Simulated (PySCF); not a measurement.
Work out the structure from these simulated measurements.

Formula: C4H9FOSi2.

- UV, first state: lowest singlet excitation: 5.77 eV (215 nm, f = 0.174) [TDDFT wB97X-D/def2-SVPD]
- NMR, other nuclei: isotropic shieldings of nuclei other than C and H, by class: 169 (1 O), 364 (1 F), 366 (1 Si), 421 (1 Si) ppm [GIAO PBE0/pcSseg-1]
- Rotational structure: rotational constants A, B, C: 2.742, 0.857, 0.716 GHz [GFN2-xTB]
- Triplet: lowest triplet excitation (Tamm–Dancoff): 3.98 eV [TDA wB97X-D/def2-SVPD]
- Dipole: 1.42 D [wB97X-D/def2-SVPD]
- 13C NMR: chemical shifts (computed TMS as zero) by class: 185.7 (1 C), 110.7 (1 C), 67.5 (1 C), 16.2 (1 C) ppm [GIAO PBE0/pcSseg-1]
- Polarisability: 99.9 au [wB97X-D/def2-SVPD]

Gas-phase values; electronic properties from PySCF, density fitting. Levels stand in brackets. One conformer (not necessarily the lowest) at the GFN2-xTB geometry, without solvent, vibrations or thermal averaging. Each NMR value is the plain mean over a class of atoms that symmetry, rotation or inversion makes alike.

Problem. Give a SMILES that accounts for the data.

Solution. Numbering: `[F:1][Si@H:2]1[CH:3]=[C:4]([SiH3:5])[O:6][CH2:7][CH2:8]1`. Its formula, C4H9FOSi2, gives 2 degrees of unsaturation: 1 ring and 1 π bond in the structure found. 4 carbons fall into 4 classes; from least to most shielded: vinylic carbon bearing oxygen [C4] (185.7 ppm), alkene CH carbon [C3] (110.7 ppm), ring sp3 carbon bound to oxygen [C7] (67.5 ppm), ring sp3 carbon bound to silicon [C8] (16.2 ppm). The other shieldings belong to: 169 ppm, cyclic ether oxygen [O6]; 364 ppm, silicon-bound fluorine [F1]; 366 ppm, fluorine-bound silicon [Si2]; 421 ppm, SiH3 silicon [Si5]. The optimised geometry has point group C1 and is an asymmetric top. Structure: `F[Si@H]1C=C([SiH3])OCC1`. Computed isomers that give other values at the same levels: `O=C[SiH2]C/C([SiH3])=C\F` (13C chemical shifts (computed TMS as zero) by class: 249.3 (1 C), 159.6 (1 C), 113.1 (1 C), 11.9 (1 C) ppm); `COC1=C(C)[Si@@H](F)[SiH2]1` (13C chemical shifts (computed TMS as zero) by class: 184.9 (1 C), 153.9 (1 C), 60.3 (1 C), 16.1 (1 C) ppm); `O=C(/C=C/F)[SiH2]C[SiH3]` (13C chemical shifts (computed TMS as zero) by class: 232.5 (1 C), 172.0 (1 C), 119.9 (1 C), -13.8 (1 C) ppm). The assignments are read from this structure; whether some other isomer fits the data as well wasn't checked. The mirror image fits equally.

Wall times with 17 atoms in the input: PBE0/pcSseg-1 NMR shielding (4 runs), 30 to 92 s each; TDDFT wB97X-D/def2-SVPD, 69 s. They ran on one thread of various Arm Neoverse and Intel Xeon processors. The times give a sense of scale, and aren't a controlled comparison. The hosts were shared with other jobs.
